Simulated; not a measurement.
Reactions of H4SSn (`[SH][SnH3]`).

Isolated molecules relaxed with PBE0-D4/def2-TZVP; ΔE leaves out vibrations. CBS: MP2 limit from def2 TZ/QZ plus the TZ coupled-cluster correction, frozen cores. This one scheme is used for every species. Elements past krypton have def2 core potentials. For Se, Sn outer-core shells are correlated without core-valence functions, which leaves a few kJ/mol of doubt a bond. Scalar relativity is left out up to krypton. One conformer a species, not always the lowest.

```csv
reaction,HF/CBS(def2) (eV)
`[SH][SnH3]` + `CN(C)[Si]Cl` → `[SH][SnH2][Cl]` + `CN(C)[SiH]`,0.34
`[SH][SnH3]` + `OBO` → `OB[O][SnH3]` + H₂S,0.30
`[SH][SnH3]` + `BC[SiH2]O` → `O[SiH2][CH2][SnH3]` + `BS`,0.07
`[SH][SnH3]` + `NCF` → `FC[NH][SnH3]` + H₂S,0.78
`[SH][SnH3]` + CH₃NH₂ → `C[NH][SnH3]` + H₂S,0.83
`[SH][SnH3]` + `N=C=O` → `O=C=[N][SnH3]` + H₂S,-0.02
`[SH][SnH3]` + `COC(C)=N` → `CO[C](=N)[SnH3]` + CH₃SH,1.56
`[SH][SnH3]` + `CCO` → `CC[O][SnH3]` + H₂S,0.48
`[SH][SnH3]` + `OCOC[SiH3]` → `[SiH3]C[O][SnH3]` + `OCS`,0.65
`[SH][SnH3]` + `C[SeH]` → `C[Se][SnH3]` + H₂S,-0.11
```

Task: Give the CCSD(T)/CBS values in the same order. (Best estimate.)

Result: The calculation gave: 0.43, 0.28, -0.17, 0.68, 0.73, 0.11, 1.37, 0.43, 0.56, -0.19 eV.

Largest T1 diagnostic: 0.018, for `N=C=O`.

Wall-clock times of runs on species here (3 to 13 atoms): PBE0-D4/def2-TZVP relaxation (26 runs), 0.6 s to 3.1 min each; PBE0-D4/def2-TZVP vibrational analysis (18 runs), 2.9 s to 3.1 min each. They ran on 2 to 4 threads of various AMD EPYC, Arm Neoverse and Intel Xeon processors (where recorded). Some hosts were shared, so the times are rough. The program was a development build.
